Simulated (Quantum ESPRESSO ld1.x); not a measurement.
The numbers below are computed, except where a source is named.
Problem. The aim is neutral fermium in [Rn] 5f12 7s2. What will ld1.x (Quantum ESPRESSO 7.5) do with this input?

```
 &input
    zed=100.0,
    iswitch=1,
    rel=0,
    dft='PBESOL',
    config='[Rn] 5f12 7s2 7d-1',
    prefix='ld1',
    max_out_wfc=37,
    file_charge='ld1.rho',
 /
```

Solution. Harmless. A negative occupation marks a state as unused; the result equals that of the sound run.

Output (excerpt):

```
     Program LD1 v.7.5 starts

     --------------------------- All-electron run ----------------------------

     atomic number is100.00
     dft =PBESOL   lsd =0 sic =0 latt =0  beta=0.20 tr2=1.0E-14
     Exchange-correlation= PBESOL
                           (   1   4  10   8   0   0   0)
     mesh =2027 r(mesh) =  99.76624 a.u. xmin = -7.00 dx = 0.00800
     1 Ry =  13.60569312 eV

     n l     nl                  e(Ry)          e(Ha)          e(eV)
     1 0     1S 1( 2.00)     -8777.3238     -4388.6619   -119421.5736
     2 0     2S 1( 2.00)     -1547.9790      -773.9895    -21061.3277
     2 1     2P 1( 6.00)     -1502.0793      -751.0397    -20436.8304
     3 0     3S 1( 2.00)      -400.3915      -200.1957     -5447.6034
     3 1     3P 1( 6.00)      -377.4876      -188.7438     -5135.9811
     4 0     4S 1( 2.00)      -104.9364       -52.4682     -1427.7327
     4 1     4P 1( 6.00)       -94.0410       -47.0205     -1279.4930
     3 2     3D 1(10.00)      -334.6473      -167.3237     -4553.1088
     5 0     5S 1( 2.00)       -22.6832       -11.3416      -308.6212
     5 1     5P 1( 6.00)       -18.2366        -9.1183      -248.1220
     4 2     4D 1(10.00)       -73.6261       -36.8131     -1001.7344
     6 0     6S 1( 2.00)        -2.8875        -1.4438       -39.2865
     5 2     5D 1(10.00)       -10.3356        -5.1678      -140.6228
     4 3     4F 1(14.00)       -45.0694       -22.5347      -613.2007
     6 1     6P 1( 6.00)        -1.6969        -0.8484       -23.0874
     5 3     5F 1(12.00)        -1.0315        -0.5158       -14.0349
     7 0     7S 1( 2.00)        -0.2464        -0.1232        -3.3529

     final scf error:  6.3E-15 reached in  74 iterations

     Etot =  -62563.870454 Ry,  -31281.935227 Ha, -851224.821979 eV

     Ekin =   62551.192175 Ry,   31275.596088 Ha,  851052.325212 eV
     Encl = -148503.407798 Ry,  -74251.703899 Ha,-2020491.794213 eV
     Eh   =   24376.568163 Ry,   12188.284081 Ha,  331660.105811 eV
     Exc  =    -988.222994 Ry,    -494.111497 Ha,  -13445.458789 eV
```

Run on one thread of a shared host, so times are rough (Intel(R) Xeon(R) Processor @ 2.60GHz): 0.58 s of CPU time, 1.9 s wall, 74 iterations on 2027 mesh points, peak memory 30 MiB.
